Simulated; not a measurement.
Ionisation ladder of lawrencium, from Lr I to Lr XXII. Each ion is in the ground configuration listed by NIST, and IE = E(next ion) - E(this ion). Method: non-relativistic Kohn-Sham, TPSS, spin-polarised, spherical densities, point nucleus; open shells are filled with parallel spins first (spin-orbit coupling, left out, can overturn this in heavy ions); meta-GGA in the generalised Kohn-Sham scheme; relativity is left out, which matters for an element this heavy; computed with a radial shooting solver on a logarithmic mesh with Libxc functionals.

Lr I: configuration [Rn] 5f14 7s2 7p1; E (hartree) -33562.0961; IE, Delta-SCF (eV) 4.463; -e(HOMO) (eV) 2.539; HOMO 7p up; IE, NIST (eV) 4.96; kind exp.; error (eV) -0.497
Lr II: configuration [Rn] 5f14 7s2; E (hartree) -33561.9321; IE, Delta-SCF (eV) 12.041; -e(HOMO) (eV) 9.588; HOMO 7s; IE, NIST (eV) 14.54; kind theory; error (eV) -2.499
Lr III: configuration [Rn] 5f14 7s1; E (hartree) -33561.4896; IE, Delta-SCF (eV) 18.090; -e(HOMO) (eV) 15.448; HOMO 7s up; IE, NIST (eV) 21.80; kind theory; error (eV) -3.710
Lr IV: configuration [Rn] 5f14; E (hartree) -33560.8248; IE, Delta-SCF (eV) 56.113; -e(HOMO) (eV) 47.072; HOMO 5f; IE, NIST (eV) 43.6; kind semi-emp.; error (eV) +12.513
Lr V: configuration [Rn] 5f13; E (hartree) -33558.7627; IE, Delta-SCF (eV) 74.964; -e(HOMO) (eV) 65.352; HOMO 5f down; IE, NIST (eV) 56; kind theory; error (eV) +18.964
Lr VI: configuration [Rn] 5f12; E (hartree) -33556.0078; IE, Delta-SCF (eV) 94.871; -e(HOMO) (eV) 81.150; HOMO 6p down; IE, NIST (eV) 80; kind theory; error (eV) +14.871
Lr VII: configuration [Rn] 5f11; E (hartree) -33552.5213; IE, Delta-SCF (eV) 115.73; -e(HOMO) (eV) 97.377; HOMO 6p down; IE, NIST (eV) 96; kind theory; error (eV) +19.7
Lr VIII: configuration [Rn] 5f10; E (hartree) -33548.2683; IE, Delta-SCF (eV) 137.45; -e(HOMO) (eV) 114.27; HOMO 6p down; IE, NIST (eV) 121; kind theory; error (eV) +16.5
Lr IX: configuration [Rn] 5f9; E (hartree) -33543.2170; IE, Delta-SCF (eV) 159.97; -e(HOMO) (eV) 131.78; HOMO 6p down; IE, NIST (eV) 143; kind theory; error (eV) +17.0
Lr X: configuration [Rn] 5f8; E (hartree) -33537.3382; IE, Delta-SCF (eV) 183.22; -e(HOMO) (eV) 149.87; HOMO 6p down; IE, NIST (eV) 165; kind theory; error (eV) +18.2
Lr XI: configuration [Rn] 5f7; E (hartree) -33530.6050; IE, Delta-SCF (eV) 213.93; -e(HOMO) (eV) 168.51; HOMO 6p down; IE, NIST (eV) 197; kind theory; error (eV) +16.9
Lr XII: configuration [Rn] 5f6; E (hartree) -33522.7434; IE, Delta-SCF (eV) 239.08; -e(HOMO) (eV) 188.10; HOMO 6p down; IE, NIST (eV) 216; kind theory; error (eV) +23.1
Lr XIII: configuration [Rn] 5f5; E (hartree) -33513.9575; IE, Delta-SCF (eV) 264.88; -e(HOMO) (eV) 208.21; HOMO 6p down; IE, NIST (eV) 244; kind theory; error (eV) +20.9
Lr XIV: configuration [Rn] 5f4; E (hartree) -33504.2231; IE, Delta-SCF (eV) 60.702; -e(HOMO) (eV) 228.83; HOMO 6p down; IE, NIST (eV) 269; kind theory; error (eV) -208.298
Lr XV: configuration [Hg] 5f8 6p1; E (hartree) -33501.9924; IE, Delta-SCF (eV) 246.28; -e(HOMO) (eV) 237.78; HOMO 6p up; IE, NIST (eV) 290; kind theory; error (eV) -43.7
Lr XVI: configuration [Hg] 5f8; E (hartree) -33492.9418; IE, Delta-SCF (eV) 303.25; -e(HOMO) (eV) 276.86; HOMO 6s down; IE, NIST (eV) 322; kind theory; error (eV) -18.8
Lr XVII: configuration [Hg] 5f7; E (hartree) -33481.7976; IE, Delta-SCF (eV) 337.50; -e(HOMO) (eV) 298.20; HOMO 6s down; IE, NIST (eV) 344; kind theory; error (eV) -6.5
Lr XVIII: configuration [Hg] 5f6; E (hartree) -33469.3946; IE, Delta-SCF (eV) 365.53; -e(HOMO) (eV) 320.80; HOMO 6s down; IE, NIST (eV) 374; kind theory; error (eV) -8.5
Lr XIX: configuration [Hg] 5f5; E (hartree) -33455.9617; IE, Delta-SCF (eV) 394.12; -e(HOMO) (eV) 343.84; HOMO 6s down; IE, NIST (eV) 403; kind theory; error (eV) -8.9
Lr XX: configuration [Hg] 5f4; E (hartree) -33441.4781; IE, Delta-SCF (eV) 423.26; -e(HOMO) (eV) 367.30; HOMO 6s down; IE, NIST (eV) 431; kind theory; error (eV) -7.7
Lr XXI: configuration [Hg] 5f3; E (hartree) -33425.9235; IE, Delta-SCF (eV) 452.93; -e(HOMO) (eV) 391.18; HOMO 6s down; IE, NIST (eV) 459; kind theory; error (eV) -6.1
Lr XXII: configuration [Hg] 5f2; E (hartree) -33409.2788; IE, Delta-SCF (eV) 483.10; -e(HOMO) (eV) 415.48; HOMO 6s down; IE, NIST (eV) 487; kind theory; error (eV) -3.9

Reference values: NIST Atomic Spectra Database (exp. = measured, semi-emp. = semi-empirical, theory = theoretical value adopted there). The ionisation energy per charge of the ion left behind rises most, in proportion, at Lr XV ([Hg] 5f8 6p1), from 4.336 to 16.419 eV. Relativity is left out here, which matters for elements this heavy. Open shells are spherical and high-spin; term and fine-structure splittings are not resolved. Where the value falls from one ion to the next, the NIST configurations are not the lowest of this model.

Time and hardware: 23 timed runs behind this took 0.25 to 0.3 s of wall time each (median 0.27 s), on one thread (processor not recorded).
